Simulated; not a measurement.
Several starts with the same atoms were relaxed. Cl2GeH, drawn as [Cl][GeH][Cl]. Multiplicity 2 throughout.

Atoms are numbered as in this geometry, which each start damages in one way:

```xyz
4

Cl    -0.8783    -1.7024    -0.1613
Ge     0.1792     0.0095     0.6209
Cl    -0.8686     1.7050    -0.2093
H      1.5677    -0.0121    -0.2503
```
Charge 0, spin multiplicity 2.

Calculation: PBE/def2-TZVP, unrestricted.

```tsv
	start	first stationary point	final structure	point group	ΔE (kcal/mol)
A	all coordinates scaled by 0.88	minimum	same bonds	Cs	0.0
B	every atom displaced at random, sigma 0.20 A	minimum	same bonds	Cs	0.0
C	all coordinates scaled by 1.25	minimum	same bonds	Cs	0.0
D	positions of Ge2 and Cl3 exchanged	minimum of the loosely bound pieces	complex of ClH + ClGe (closest contact Cl···H 2.4 Å)	Cs	25.9
E	bond Ge2-Cl3 stretched by 0.9 A	minimum	same bonds	Cs	0.0
```

ΔE is the electronic energy of the final structure above the lowest one found. Bonds are judged by distance (1.2 times the sum of covalent radii, 1.32 for bridging hydrogen, 1.5 where pieces are held stiffly; atoms across a flat four-ring of two O, N, S or halogen bridges, and doubly bridged s-block atoms, are not joined). These are local relaxations, not a global search.
D: Which piece holds the spin is not read from the run.
D: Distances between the pieces and their soft modes are only loosely converged.
